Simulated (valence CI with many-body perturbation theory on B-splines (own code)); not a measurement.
## E1 transitions of Md XXI

Method: relativistic CI+MBPT: three valence electrons over a frozen Dirac-Fock core [Xe] 4f14 5d10, radial functions for each j: 8 s, 8 p, 9 d, 9 f, 6 g, 3 h, 2 i, with the one-electron correlation potential Σ1, the two-electron term Σ2, the three-electron term Σ3, Breit, model QED; selected CI, second order for the rest, scaled by the run's own slope (own B-spline code, finite nucleus).

No measured spectrum was set against this ion. As an estimate, terms of the open shell hold to a few per cent of their energy, and close levels can change places; configurations with another count of f electrons can be misplaced by thousands of cm⁻¹. Core correlation moves these levels by up to 11000 cm⁻¹, and in measured spectra 5 to 20 % of such shifts remained as error; rates that hang on mixing are uncertain with them.

Lines 1 to 50 of 223 in falling wavelength, among levels below 383840 cm⁻¹, chosen from the strongest by gf and those to the six lowest levels. Wavelengths and rates use the calculated energies, so an error of 4000 cm⁻¹ moves a line at 4903 Å by 20 % and its rate by three times that or more. Electric multipoles are in the length gauge, E1 and E2 with the static RPA response of the core. Weak lines are less certain than strong ones. Lines between different terms over intervals too small for the method are left out, as are lines whose strength nearly cancels. The highest levels of a list are the least certain.

Levels are named by their leading jj configuration (3d3/2^4 stands for four electrons in 3d with j = 3/2), which in mixed levels can hold well under half, so a name can repeat and another be missing. Letters in brackets count levels of one name in rising energy.

```tsv
λ vac (Å)	Upper	Lower	A (s⁻¹)	S (a.u.)
4903	(5f5/2^2 6s) J=3/2	(6s^2 6p1/2) J=1/2	4.80e+02	1.12e-04
2172	(5f5/2^3) J=5/2	(5f5/2 6s 6p1/2) J=5/2 [b]	5.53e+04	1.68e-03
1864	(5f5/2^3) J=5/2	(5f5/2 6s 6p1/2) J=7/2	6.87e+04	1.32e-03
1860	(5f5/2^2 6s) J=1/2	(6s^2 6p1/2) J=1/2	6.47e+04	4.11e-04
1553	(5f5/2 5f7/2 6s) J=3/2 [a]	(6s^2 6p1/2) J=1/2	3.58e+04	2.65e-04
1519	(5f5/2 5f7/2^2) J=7/2 [b]	(5f7/2 6s 6p1/2) J=7/2 [b]	1.14e+05	1.58e-03
1381	(5f5/2 5f7/2 6s) J=3/2 [b]	(6s^2 6p1/2) J=1/2	8.95e+04	4.66e-04
1379	(5f5/2 5f7/2^2) J=7/2 [b]	(5f7/2 6s 6p1/2) J=9/2	1.86e+05	1.92e-03
1208	(5f5/2 5f7/2 6s) J=1/2	(6s^2 6p1/2) J=1/2	2.79e+05	4.85e-04
1157	(5f5/2^2 5f7/2) J=1/2	(5f7/2^2 6s) J=1/2	6.89e+05	1.05e-03
1110	(5f5/2 5f7/2^2) J=7/2 [b]	(5f7/2 6s 6p1/2) J=7/2 [a]	1.28e+05	6.92e-04
1002	(5f5/2^3) J=3/2	(5f5/2 5f7/2 6s) J=1/2	4.15e+05	8.24e-04
994.5	(5f5/2^2 5f7/2) J=3/2 [a]	(5f7/2^2 6s) J=3/2	6.19e+05	1.20e-03
968.2	(5f5/2^2 6s) J=7/2	(5f7/2 6s^2) J=7/2	1.99e+04	7.12e-05
964.0	(5f7/2^2 6s) J=3/2	(6s^2 6p1/2) J=1/2	5.78e+03	1.02e-05
922.6	(5f5/2 5f7/2^2) J=5/2 [b]	(5f5/2 6s 6p1/2) J=5/2 [b]	2.95e+05	6.86e-04
907.4	(5f5/2^2 6s) J=9/2	(5f7/2 6s^2) J=7/2	3.41e+05	1.26e-03
907.3	(5f5/2^3) J=3/2	(5f5/2 5f7/2 6s) J=3/2 [b]	8.55e+05	1.26e-03
900.8	(5f5/2^3) J=9/2	(5f5/2 5f7/2 6s) J=7/2 [b]	4.49e+05	1.62e-03
900.1	(5f5/2 5f7/2^2) J=1/2	(5f7/2^2 6s) J=1/2	3.13e+06	2.25e-03
876.8	(5f5/2^3) J=9/2	(5f5/2 5f7/2 6s) J=9/2 [b]	5.79e+05	1.93e-03
875.6	(5f5/2^2 5f7/2) J=9/2	(5f7/2^2 6s) J=7/2	7.39e+05	2.45e-03
863.4	(5f5/2^2 5f7/2) J=13/2	(5f7/2^2 6s) J=11/2	5.19e+05	2.31e-03
862.1	(5f5/2 5f7/2^2) J=5/2 [b]	(5f5/2 6s 6p1/2) J=7/2	2.91e+05	5.53e-04
846.2	(5f5/2^2 5f7/2) J=5/2 [b]	(5f7/2^2 6s) J=3/2	1.65e+06	2.96e-03
834.8	(5f5/2^2 6s) J=5/2	(5f7/2 6s^2) J=7/2	1.67e+05	2.88e-04
825.1	(5f5/2^2 5f7/2) J=13/2	(5f7/2^2 6s) J=13/2	4.68e+05	1.82e-03
823.0	(5f5/2^2 5f7/2) J=3/2 [a]	(5f5/2 5f7/2 6s) J=1/2	9.82e+05	1.08e-03
817.2	(5f5/2^3) J=5/2	(5f5/2 5f7/2 6s) J=3/2 [b]	3.99e+05	6.45e-04
805.3	(5f5/2^2 5f7/2) J=9/2	(5f7/2^2 6s) J=9/2	1.78e+05	4.59e-04
766.9	(5f5/2^3) J=5/2	(5f5/2 5f7/2 6s) J=3/2 [a]	4.35e+05	5.82e-04
764.8	(5f5/2^3) J=3/2	(5f5/2 5f7/2 6s) J=5/2 [a]	2.28e+06	2.01e-03
759.5	(5f5/2^2 5f7/2) J=7/2 [a]	(5f7/2^2 6s) J=9/2	2.60e+05	4.49e-04
758.8	(5f5/2^2 5f7/2) J=15/2	(5f7/2^2 6s) J=13/2	1.47e+05	5.09e-04
758.2	(5f5/2^2 5f7/2) J=3/2 [a]	(5f5/2 5f7/2 6s) J=3/2 [b]	3.80e+06	3.27e-03
755.5	(5f5/2^2 6s) J=7/2	(5f5/2 6s^2) J=5/2	8.69e+04	1.48e-04
741.5	(5f7/2^2 6s) J=1/2	(6s^2 6p1/2) J=1/2	2.64e+06	1.06e-03
739.6	(5f5/2^2 5f7/2) J=13/2	(5f5/2 5f7/2 6s) J=11/2 [b]	4.63e+05	1.30e-03
736.2	(5f5/2 5f7/2 6s) J=9/2 [a]	(5f7/2 6s^2) J=7/2	1.97e+06	3.89e-03
732.9	(5f5/2 5f7/2^2) J=13/2 [a]	(5f7/2^2 6s) J=11/2	2.96e+06	8.05e-03
732.5	(5f5/2 5f7/2 6s) J=7/2 [a]	(5f7/2 6s^2) J=7/2	5.35e+03	8.30e-06
729.8	(5f5/2 5f7/2^2) J=9/2 [a]	(5f7/2^2 6s) J=11/2	2.14e+05	4.11e-04
727.1	(5f5/2 5f7/2^2) J=5/2 [a]	(5f7/2^2 6s) J=3/2	4.16e+06	4.73e-03
723.2	(5f5/2 5f7/2^2) J=9/2 [a]	(5f7/2^2 6s) J=7/2	5.15e+05	9.62e-04
722.5	(5f5/2^2 5f7/2) J=3/2 [b]	(5f5/2 5f7/2 6s) J=1/2	1.62e+06	1.21e-03
722.1	(5f5/2^2 5f7/2) J=1/2	(5f5/2 5f7/2 6s) J=1/2	1.63e+06	6.07e-04
716.2	(5f5/2^2 5f7/2) J=3/2 [a]	(5f5/2 5f7/2 6s) J=5/2 [b]	6.70e+06	4.86e-03
715.4	(5f5/2^2 5f7/2) J=11/2 [b]	(5f7/2^2 6s) J=13/2	1.92e+06	4.17e-03
705.2	(5f5/2 5f7/2^2) J=13/2 [a]	(5f7/2^2 6s) J=13/2	2.08e+06	5.04e-03
705.1	(5f5/2^2 5f7/2) J=7/2 [a]	(5f5/2 5f7/2 6s) J=5/2 [b]	8.85e+05	1.22e-03
```

The run behind this took 3 min (wall time) on one thread of Intel Xeon at 2.3 GHz. The host was shared, so the time is rough.
